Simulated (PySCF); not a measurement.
C2H8O3Si. Atoms are numbered in the order given.

```xyz
14

C      2.6216    -0.1824    -0.9838
O      1.3208    -0.3756    -0.4927
C      0.7395     0.7834     0.0886
Si    -0.9965     0.2449     0.6199
O     -2.0049     0.6565    -0.6408
O     -0.8966    -1.3914     0.8886
H      2.6469     0.5858    -1.7819
H      2.9716    -1.1379    -1.4017
H      3.3191     0.1333    -0.1819
H      0.7001     1.6194    -0.6385
H      1.3399     1.1351     0.9544
H     -1.4698     0.8770     1.8780
H     -2.9298     0.3929    -0.5660
H     -0.1472    -1.7561     0.3904
```
Charge 0, spin multiplicity 1.

Geometry: B3LYP-D3(BJ)/def2-SVP. The values are those of a single conformer.

Level of theory: PySCF with PBE/def2-TZVP.

ESP charges are fitted to the potential on shells at 1.4 to 2.0 van der Waals radii. Atomic charges (e):

```json
[
 {"atom": "C1", "Löwdin": "-0.38", "meta-Löwdin": "-0.13", "IAO": "-0.21", "ESP fit": "-0.43"},
 {"atom": "O2", "Löwdin": "0.14", "meta-Löwdin": "-0.37", "IAO": "-0.37", "ESP fit": "-0.04"},
 {"atom": "C3", "Löwdin": "-0.44", "meta-Löwdin": "-0.28", "IAO": "-0.38", "ESP fit": "-0.29"},
 {"atom": "Si4", "Löwdin": "0.01", "meta-Löwdin": "1.14", "IAO": "1.29", "ESP fit": "0.63"},
 {"atom": "O5", "Löwdin": "-0.11", "meta-Löwdin": "-0.73", "IAO": "-0.78", "ESP fit": "-0.66"},
 {"atom": "O6", "Löwdin": "-0.11", "meta-Löwdin": "-0.73", "IAO": "-0.79", "ESP fit": "-0.58"},
 {"atom": "H7", "Löwdin": "0.10", "meta-Löwdin": "0.10", "IAO": "0.13", "ESP fit": "0.15"},
 {"atom": "H8", "Löwdin": "0.11", "meta-Löwdin": "0.13", "IAO": "0.16", "ESP fit": "0.16"},
 {"atom": "H9", "Löwdin": "0.10", "meta-Löwdin": "0.10", "IAO": "0.12", "ESP fit": "0.14"},
 {"atom": "H10", "Löwdin": "0.13", "meta-Löwdin": "0.11", "IAO": "0.14", "ESP fit": "0.15"},
 {"atom": "H11", "Löwdin": "0.12", "meta-Löwdin": "0.10", "IAO": "0.13", "ESP fit": "0.10"},
 {"atom": "H12", "Löwdin": "-0.04", "meta-Löwdin": "-0.13", "IAO": "-0.17", "ESP fit": "-0.10"},
 {"atom": "H13", "Löwdin": "0.17", "meta-Löwdin": "0.35", "IAO": "0.37", "ESP fit": "0.44"},
 {"atom": "H14", "Löwdin": "0.18", "meta-Löwdin": "0.35", "IAO": "0.36", "ESP fit": "0.34"}
]
```

Problem. Give the Mayer and Wiberg (Löwdin basis) orders of the bonds. (The exact figures need the calculation; the answer reports its results.)

Solution. 
```
bond     Mayer  Wiberg
-------  -----  ------
C1–O2     1.01    1.54
O2–C3     0.95    1.46
C3–Si4    0.95    1.07
Si4–O5    1.25    1.69
Si4–O6    1.26    1.69
C1–H7     0.96    0.93
C1–H8     0.96    0.93
C1–H9     0.96    0.93
C3–H10    0.93    0.88
C3–H11    0.93    0.88
Si4–H12   0.92    0.90
O5–H13    0.88    1.02
O6–H14    0.86    0.99
```
